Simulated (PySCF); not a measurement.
## Po: excitation energy

Po [Xe] 4f14 5d10 6s2 6p4 (3P) → Po [Xe] 4f14 5d10 6s1 6p5 (3P), as a difference of total energies. All numbers are calculated (PySCF 2.14, scalar relativity through the core potential, in aug-cc-pVTZ-PP with one added diffuse shell each of d, f type with ECP60MDF (6s5p5d3f, 67 functions)). Correlated levels: valence: 5s2 5p6 5d10 frozen. The calculations carry no spin-orbit coupling.

| method | excitation energy (eV) |
| --- | --- |
| UHF | 11.923 |
| LDA | 11.434 |
| PBE | 11.305 |
| PBE0 | 11.510 |
| r2SCAN | 11.438 |
| PW91 | 11.324 |
| wB97M-V | 11.516 |
| B97-3 | 11.469 |
| BHandHLYP | 11.670 |
| MP2 (valence) | 11.149 |
| SCS-MP2 (valence) | 11.031 |

Question: How much does correlation contribute at MP2 (valence)?

Answer: 11.149 − (11.923) = -0.774 eV, measured against UHF.

Spin-orbit coupling is strong in these open shells (close to jj coupling). The scalar numbers leave it out and a first-order estimate fails, so it can dominate the gap to the real levels.

The upper state lies above the first ionisation limit, where it may autoionise and the basis confines it.
